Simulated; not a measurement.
Fm, 100 electrons, occupied as [Rn] 5f12 7s1 6d1 (not the ground configuration). Calculated with a radial shooting solver on a logarithmic mesh with Libxc functionals: scalar-relativistic Kohn-Sham, RPBE, spin-polarised, spherical densities, finite nucleus; open shells are filled with parallel spins first (spin-orbit coupling, left out, can overturn this in heavy ions); Fermi nuclear charge, rms radius 5.89 fm (estimated from 0.836 A^(1/3) + 0.57 fm).

X-ray form factor f0, the Fourier transform of the density (f0(0) = 100):

| sin(theta)/lambda (1/angstrom) | f0 (electrons) |
|---|---|
| 0.05 | 98.437 |
| 0.1 | 94.850 |
| 0.15 | 90.389 |
| 0.2 | 85.560 |
| 0.25 | 80.658 |
| 0.3 | 75.909 |
| 0.4 | 67.401 |
| 0.5 | 60.395 |
| 0.6 | 54.641 |
| 0.8 | 45.737 |
| 1 | 39.155 |
| 1.25 | 32.910 |
| 1.5 | 27.890 |
| 2 | 20.251 |

Run time: the run behind this took 0.44 s (wall time) on one thread (processor not recorded).
